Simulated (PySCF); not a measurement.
**Finite-field polarisability of B⁺ (boron, charge +1)**

[He] 2s2, closed-shell 1S. Calculation: PySCF 2.14, in aug-cc-pVDZ (4s3p2d, 23 functions); the non-relativistic Hamiltonian (point nucleus). Frozen: 1s2. Energy changes in a uniform field (μhartree):

```csv
axis,F (au),HF,MP2,CCSD,CCSD(T)
x,0.0042,-101.171,-94.665,-84.474,-84.474
x,0.0084,-404.735,-378.726,-337.980,-337.980
```

Task: Derive α along x at CCSD(T) from the two fields.

Result: With ΔE = −αF²/2 − γF⁴/24, α = −(16 ΔE(F) − ΔE(2F))/(6F²) = 9.577 bohr³.

Task: And the mean polarisability at each level?

Result: HF 11.47, MP2 10.73, CCSD 9.577, CCSD(T) 9.577 bohr³.

A double-zeta set is small for polarisabilities.
